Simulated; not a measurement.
`O[SiH](F)[SiH2]F` + H–F → `F[SiH2][SiH](F)F` + H₂O at 500 K and 1 bar (ligand exchange at the Si–O bond).

Isolated molecules relaxed with PBE0-D4/def2-TZVP; ΔE leaves out vibrations. CBS: MP2 limit from def2 TZ/QZ plus the TZ coupled-cluster correction, frozen cores. This one scheme is used for every species. One conformer a species, not always the lowest.

| species | CCSD(T)/CBS energy (Eh) | H − E (kJ/mol) | S (J/(mol·K)) |
| --- | --- | --- | --- |
| `O[SiH](F)[SiH2]F` | -855.49429 | 170.2 | 429.1 |
| H–F | -100.39570 | 39.4 | 188.7 |
| `F[SiH2][SiH](F)F` | -879.52477 | 136.5 | 415.3 |
| H₂O | -76.37941 | 73.2 | 206.3 |

H − E and S are ideal-gas, rigid-rotor, harmonic terms from PBE0-D4/def2-TZVP, for one conformer and one mirror image of each species. 1 Eh = 2625.50 kJ/mol, R = 8.31446 J/(mol·K).

Task: By hand: ΔE, ΔH, ΔS and ΔG.

Result: ΔE = (-879.52477) + (-76.37941) − (-855.49429) − (-100.39570) = -0.01419 Eh = -37.3 kJ/mol. Δ(H − E) = 136.5 + 73.2 − 170.2 − 39.4 = 0.1, so ΔH = -37.2 kJ/mol. ΔS = 415.3 + 206.3 − 429.1 − 188.7 = 3.8 J/(mol·K). ΔG = -37.2 − 500 × (3.8)/1000 = -39.1 kJ/mol.

Task: By hand: the equilibrium constant, and the temperature at which ΔG would vanish if ΔH and ΔS stayed fixed.

Result: log₁₀ K = −ΔG/(RT ln 10) = 4.1. ΔH and −TΔS have one sign here, so there is no such temperature.

The number of gas molecules stays the same, so ΔS is small and ΔH decides. A doubt of 5 kJ/mol in ΔE shifts log₁₀ K by 0.5 here. Other conformers and mirror images would add mixing entropy, several J/(mol·K) or more a flexible species. Modes under 60 cm⁻¹, often nearly free rotors, make the harmonic entropy too high. These are equilibria of isolated gas molecules and say nothing of rates. Largest T1 diagnostic: 0.012 (customary marks: 0.02 for closed shells, 0.045 for open ones).

ΔS is within the doubt of such terms, so its sign, and with it that verdict, could turn.

Wall-clock times of runs on species here (2 to 9 atoms): PBE0-D4/def2-TZVP relaxation (4 runs), 0.76 to 34 s each; PBE0-D4/def2-TZVP vibrational analysis (4 runs), 0.8 to 76 s each. They ran on 2 to 4 threads of AMD EPYC 7B13 or Arm Neoverse V2 (where recorded). Some hosts were shared, so the times are rough. The program was a development build.
